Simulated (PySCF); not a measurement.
H₂P, doublet, at a GFN2-xTB geometry; CCSD/6-31G** in PySCF.

A correct input:

PySCF was given this input:
```python
from pyscf import gto, scf, cc

mol = gto.Mole()
mol.atom = '''
    P     0.003008   -0.000801    0.114347
    H    -0.022380    1.002212   -0.850635
    H    -0.022740   -0.990204   -0.864575
'''
mol.basis = '6-31g**'
mol.charge = 0
mol.spin = 1
mol.verbose = 4
mol.build()

mf = scf.UHF(mol)
mf.kernel()

mycc = cc.CCSD(mf)
mycc.kernel()
print('E(CCSD) = %.10f' % mycc.e_tot)
```

It converges to -341.98147 Eh.

Edit:
```diff
 mycc = cc.CCSD(mf)
+mycc.max_cycle = 3
 mycc.kernel()
```

Predict the outcome of the edited job.

mycc.max_cycle is too small. The run doesn't converge: `UCCSD not converged`.

Edit:
```diff
 mf = scf.UHF(mol)
+mf.max_cycles = 200
+mf.conv_tol = 1e-2
 mf.kernel()
```

What happens when this is run?

mf.max_cycles is no attribute (max_cycle is), and conv_tol is loose. The run ends without an error and gives nearly the same energy, 12.8 µEh from the correct input's -341.98147 Eh.

Edit:
```diff
-mf = scf.UHF(mol)
+mf = scf.RHF(mol)
 mf.kernel()
```

What does the program do after this edit?

A restricted method was typed for an open shell. The run ends without an error and gives nearly the same energy, 78.6 µEh from the correct input's -341.98147 Eh.

Edit:
```diff
 mol.charge = 0
-mol.spin = 1
 mol.build()
```

What does the program do after this edit?

spin was left out for an open shell. The program stops before any SCF cycle: `RuntimeError: Electron number 17 and spin 0 are not consistent`.
